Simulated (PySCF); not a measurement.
# Static response to an electric field

[(Me)3Ti]2NH, C₆H₁₉NTi₂ (singlet state).
Geometry (PBE0-D3(BJ)/def2-SVP, Å), atoms numbered from 1 in this order:
```
atom  x, y, z in Å
Ti1    0.2411   -1.4998    0.6828
C2    -1.7761   -1.3257    1.0679
C3     0.4930   -2.6800   -0.9915
C4     1.1714   -2.4766    2.2419
N5     1.0167    0.1787    0.3855
Ti6    0.1549    1.5821   -0.5043
C7    -0.9964    0.8401   -2.0476
C8     1.5306    2.9150   -1.2663
C9    -1.0542    2.6243    0.8052
H10   -2.2950   -2.1689    0.5776
H11   -1.9138   -1.4091    2.1614
H12   -2.2280   -0.3811    0.7240
H13    1.5631   -2.7497   -1.2509
H14    0.1107   -3.6929   -0.7715
H15   -0.0545   -2.2685   -1.8558
H16    0.6519   -3.4383    2.4025
H17    1.1121   -1.8775    3.1668
H18    2.2309   -2.6825    2.0103
H19    1.9876    0.3229    0.6833
H20   -1.8078    1.5553   -2.2698
H21   -0.3444    0.7508   -2.9355
H22   -1.4408   -0.1462   -1.8360
H23    0.9745    3.7333   -1.7583
H24    2.1621    3.3449   -0.4701
H25    2.1748    2.4206   -2.0136
H26   -0.4391    3.4100    1.2803
H27   -1.4837    1.9872    1.5945
H28   -1.8714    3.1083    0.2418
```

Level: wB97X-D/def2-SVPD (PySCF), static field, nuclei fixed, core orbitals frozen in the response. The polarisability tensor in these axes (au):

```
x   156.81  -2.00  -1.27
y    -2.00 189.10 -10.44
z    -1.27 -10.44 163.56
```

Task: Give the principal values, the mean and the anisotropy Δα = √{½[(α1 − α2)² + (α2 − α3)² + (α1 − α3)²]}.

Result: Principal values 155.87, 160.72 and 192.89 au; mean 169.82 au = 25.17 Å³ = 28.00 × 10⁻⁴⁰ C²·m²/J; Δα = 34.85 au (21 % of the mean).

Task: What is the dipole moment, and where does it point?

Result: (0.83, 0.15, 0.26) D, 0.89 D in size, pointing from the negative to the positive side. Measured along this direction, the outermost atoms are H10 at the negative end and H24 at the positive end.

Task: Sum over states: ᾱ = Σ f/ω², ω in Eh. What share falls to these 15 lowest TDDFT singlets (eV, f)? 3.81, 0.0003; 3.81, 0.0001; 3.98, 0.0003; 4.00, 0.0002; 4.05, 0.0004; 4.06, 0.0012; 4.21, 0.0004; 4.23, 0.0012; 4.54, 0.0002; 4.56, 0.0000; 4.69, 0.0011; 4.73, 0.0010; 4.76, 0.0002; 4.87, 0.0001; 4.96, 0.0066.

Result: They add up to 0.47 au, 0.3 % of the 169.82 au; the largest single term is 0.20 au, from the state at 4.96 eV. Terms in order: 0.01, 0.01, 0.01, 0.01, 0.02, 0.06, 0.02, 0.05, 0.01, 0.00, 0.04, 0.03, 0.01, 0.00, 0.20 au. Higher excitations give the rest. The strengths listed sum to 0.013.

Task: In a dilute gas of rigid molecules at 500 K, how does the orientational term μ²/3kT compare with the electronic polarisability?

Result: In Gaussian units μ²/3kT = 3.79 Å³ against 25.17 Å³, a ratio of 0.15; the Debye molar polarisation (4π/3)N_A(α + μ²/3kT) is 73.0 cm³/mol, leaving out the vibrational part.

Task: Molar refractivity from α?

Result: Lorentz–Lorenz: R = (4π/3)N_A α = 2.5225 cm³/(mol·Å³) × 25.17 Å³ = 63.5 cm³/mol, in the limit of long wavelengths.

Task: Refractivity n − 1 of an ideal gas of it at 298.15 K and 1 atm, from the electronic α?

Result: N = p/kT = 2.4615 × 10¹⁹ cm⁻³, so n − 1 = 2π × N × 25.17 × 10⁻²⁴ cm³ = 3892 × 10⁻⁶ at long wavelengths, for an ideal gas.

Task: Rayleigh depolarisation ratio (linearly polarised light, static tensor)?

Result: ρ = 3Δα²/(45ᾱ² + 4Δα²) = 3643.7/(1297811 + 4858.3) = 0.0028.

Geometry: PBE0-D3(BJ)/def2-SVP; no solvent, vibrations or thermal averaging.

The pairwise dispersion term of wB97X-D wasn't added to the energies; at a given geometry it leaves orbitals and properties as they are.

Run time: the TDDFT wB97X-D/def2-SVPD run behind this (28 atoms in its input) took 3.5 min (wall time) on 2 threads of Intel Xeon Platinum 8488C, with a peak memory of 3 GiB. The host was shared, so the time is rough.
